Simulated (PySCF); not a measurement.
Isomers of C6H9N, mass 95.073 u with the commonest isotopes. Theory: PBE0/pcSseg-1 in PySCF (dipole) on a GFN2-xTB geometry, gas phase. One conformer each, none proved a minimum here; rigid rotors.

Question: Order these by rotational constant A, smallest first.
A. 2,5-dimethylpyrrole (`Cc1ccc(C)[nH]1`)
B. `[CH2:1]=[C:2]([CH3:3])[C@H:4]([CH3:5])[C:6]#[N:7]` with C1–C2–C4–C5 -114°
C. `[CH2:1]=[C:2]([C:3]#[N:4])[CH:5]([CH3:6])[CH3:7]` with C1–C2–C5–C6 -119°
D. `[N:1]#[C:2][CH:3]1[CH2:4][CH2:5][CH2:6][CH2:7]1` with C2–C3–C4–C5 102°, C3–C4–C5–C6 37°, C4–C5–C6–C7 -43°, C5–C6–C7–C3 31°
E. `[CH2:1]=[C:2]=[CH:3][CH2:4]/[CH:5]=[N:6]\[CH3:7]` with C2–C3–C4–C5 118°, C3–C4–C5–N6 179°
F. `[CH3:1][CH2:2][c:3]1[cH:4][cH:5][cH:6][nH:7]1` with C1–C2–C3–C4 -94° (2-ethylpyrrole)
G. `CC(C)=C(C)C#N`
H. `[CH2:1]=[CH:2][CH:3]([CH:4]=[CH2:5])[N:6]=[CH2:7]` with C1–C2–C3–C4 108°, C2–C3–C4–C5 107°, C2–C3–N6–C7 -123°

Answer: H (3141 MHz), C (3250 MHz), B (3587 MHz), G (3829 MHz), D (5318 MHz), A (6347 MHz), F (6559 MHz), E (9250 MHz).

Question: Order these by dipole moment, largest first.
A. `[CH2:1]=[C:2]([CH3:3])[C@H:4]([CH3:5])[C:6]#[N:7]` with C1–C2–C4–C5 -114°
B. `CC(C)=C(C)C#N`
C. `[CH2:1]=[CH:2][CH:3]([CH:4]=[CH2:5])[N:6]=[CH2:7]` with C1–C2–C3–C4 108°, C2–C3–C4–C5 107°, C2–C3–N6–C7 -123°
D. `[CH2:1]=[C:2]=[CH:3][CH2:4]/[CH:5]=[N:6]\[CH3:7]` with C2–C3–C4–C5 118°, C3–C4–C5–N6 179°
E. 2,5-dimethylpyrrole, `Cc1ccc(C)[nH]1`
F. `[N:1]#[C:2][CH:3]1[CH2:4][CH2:5][CH2:6][CH2:7]1` with C2–C3–C4–C5 102°, C3–C4–C5–C6 37°, C4–C5–C6–C7 -43°, C5–C6–C7–C3 31°

Answer: B (4.77 D), F (4.27 D), A (3.83 D), E (2.08 D), D (1.90 D), C (1.41 D).

Question: Order these by out-of-plane moment Σ m c² = (Ia + Ib − Ic)/2, smallest first.
A. `[CH2:1]=[CH:2][CH:3]([CH:4]=[CH2:5])[N:6]=[CH2:7]` with C1–C2–C3–C4 108°, C2–C3–C4–C5 107°, C2–C3–N6–C7 -123°
B. 2,5-dimethylpyrrole, `Cc1ccc(C)[nH]1`
C. `[CH2:1]=[C:2]([C:3]#[N:4])[CH:5]([CH3:6])[CH3:7]` with C1–C2–C5–C6 -119°
D. `[CH3:1][CH2:2][c:3]1[cH:4][cH:5][cH:6][nH:7]1` with C1–C2–C3–C4 -94° (2-ethylpyrrole)
E. `[CH2:1]=[C:2]=[CH:3][CH2:4]/[CH:5]=[N:6]\[CH3:7]` with C2–C3–C4–C5 118°, C3–C4–C5–N6 179°
F. `[CH2:1]=[C:2]([CH3:3])[C@H:4]([CH3:5])[C:6]#[N:7]` with C1–C2–C4–C5 -114°
G. `[N:1]#[C:2][CH:3]1[CH2:4][CH2:5][CH2:6][CH2:7]1` with C2–C3–C4–C5 102°, C3–C4–C5–C6 37°, C4–C5–C6–C7 -43°, C5–C6–C7–C3 31°
H. `CC(C)=C(C)C#N`

Answer: B (3.14 u·Å²), H (4.68 u·Å²), A (18.20 u·Å²), D (18.64 u·Å²), E (20.91 u·Å²), G (28.31 u·Å²), F (53.45 u·Å²), C (54.02 u·Å²).

```csv
SMILES,point group,Ia (u·Å²),Ib (u·Å²),Ic (u·Å²),κ,μa (D),μb (D),μc (D)
C=C(C)[C@H](C)C#N,C1,140.88,248.05,282.03,-0.73,2.99,2.38,0.20
N#CC1CCCC1,C1,95.04,250.99,289.41,-0.85,3.97,0.14,1.57
Cc1ccc(C)[nH]1,C2v,79.63,246.01,319.34,-0.80,0.00,2.08,0.01
CC(C)=C(C)C#N,–,132.00,229.66,352.30,-0.36,4.61,1.22,0.00
C=C=CC/C=N\C,C1,54.64,498.85,511.67,-0.99,1.08,1.20,1.00
CCc1ccc[nH]1,C1,77.05,264.68,304.45,-0.90,1.07,1.66,0.25
C=CC(C=C)N=C,C1,160.92,213.10,337.61,0.06,0.22,0.67,1.23
C=C(C#N)C(C)C,Cs,155.51,226.31,273.79,-0.45,2.72,2.84,0.00
```

Run times: 8 timed runs behind this (PBE0/pcSseg-1 NMR shielding; inputs of 16 atoms) needed 17 s to 1.9 min of wall time each (median 25 s), on one thread of Intel Xeon at 2.5 GHz or Intel Xeon at 2.7 GHz (where recorded). Some hosts were shared with other jobs, which can slow a run.
